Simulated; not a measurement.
Reactions of CH$_{6}$AlClSi, SMILES `[CH3][AlH][SiH2]Cl`.

Computed with an electronic-structure code on PBE0-D4/def2-TZVP structures; ΔE is electronic, products minus reactants. CBS: MP2 limit from def2 TZ/QZ plus the TZ coupled-cluster correction, frozen cores. This one scheme is used for every species. DFT in def2-TZVPP. Elements past krypton have def2 core potentials. For I, Sn outer-core shells are correlated without core-valence functions, which leaves a few kJ/mol of doubt a bond. Each species was taken in one conformer, which may not be the lowest.

| reaction | ωB97M-V (kcal/mol) | MP2/CBS(def2) (kcal/mol) | PBE-D4 (kcal/mol) | r2SCAN-D4 (kcal/mol) |
| --- | --- | --- | --- | --- |
| `[CH3][AlH][SiH2]Cl` + `N[SiH3]` → `[SiH3][NH][AlH][SiH2]Cl` + CH₄ | -27.3 | -28.7 | -26.6 | -27.9 |
| `[CH3][AlH][SiH2]Cl` + `[OH][SnH3]` → `Cl[SiH2][O][SnH3]` + `[CH3][AlH2]` | -31.6 | -32.8 | -23.7 | -29.1 |
| `[CH3][AlH][SiH2]Cl` + `F[SiH2]S[SiH](F)F` → `F[SiH](F)S[SiH2]Cl` + `[CH3][AlH][SiH2]F` | 3.9 | 3.7 | 3.5 | 4.0 |
| `[CH3][AlH][SiH2]Cl` + `[AlH2][I]` → `[CH3][AlH][I]` + `[AlH2][SiH2]Cl` | -0.3 | -0.5 | -0.2 | -0.2 |
| `[CH3][AlH][SiH2]Cl` + `N[SiH2]CCF` → `N[SiH2]C[SiH2]Cl` + `[CH3][AlH][CH2]F` | -6.6 | -7.0 | -2.4 | -4.4 |
| `[CH3][AlH][SiH2]Cl` + HCl → `Cl[SiH2]Cl` + `[CH3][AlH2]` | -23.7 | -24.7 | -18.4 | -21.9 |
| `[CH3][AlH][SiH2]Cl` + `F[SiH2]C[SiH3]` → `[CH3][AlH][CH2][SiH2]F` + `[SiH3][SiH2]Cl` | -3.0 | -3.2 | -2.9 | -3.5 |
| `[CH3][AlH][SiH2]Cl` + H₂S → `[CH3][AlH][SH]` + `[SiH3]Cl` | -30.0 | -31.6 | -25.9 | -29.4 |
| `[CH3][AlH][SiH2]Cl` + `C=C[SiH3]` → `C=C[SiH2][SiH2]Cl` + `[CH3][AlH2]` | 0.7 | 0.4 | 1.1 | 0.8 |
| `[CH3][AlH][SiH2]Cl` → `[SiH3][CH2][AlH][Cl]` | -22.0 | -23.1 | -17.3 | -20.8 |

(1) Give the CCSD(T)/CBS values in the same order. (Best estimate.)

Largest T1 diagnostic: 0.014, for `[OH][SnH3]`.

## Answers

(1) The calculation gave: -28.1, -30.7, 3.8, -0.4, -4.8, -21.9, -2.7, -29.2, 1.1, -21.3 kcal/mol.

Wall times of runs on species here (2 to 13 atoms): PBE-D4/def2-TZVPP single point (27 runs), 0.2 to 7 s each; PBE0-D4/def2-TZVPP single point (27 runs), 0.2 to 9.6 s each; B97M-V/def2-TZVPP single point (22 runs), 0.55 to 20 s each; wB97M-V/def2-TZVPP single point (27 runs), 0.7 to 30 s each; CCSD(T)/def2-TZVPP single point (27 runs), 0.25 s to 9.3 min each; PBE0-D4/def2-TZVP vibrational analysis (22 runs), 1.5 s to 5.8 min each. They ran on 2 to 4 threads of various AMD EPYC, Arm Neoverse and Intel Xeon processors (where recorded). Some hosts were shared, and the program was a development build.
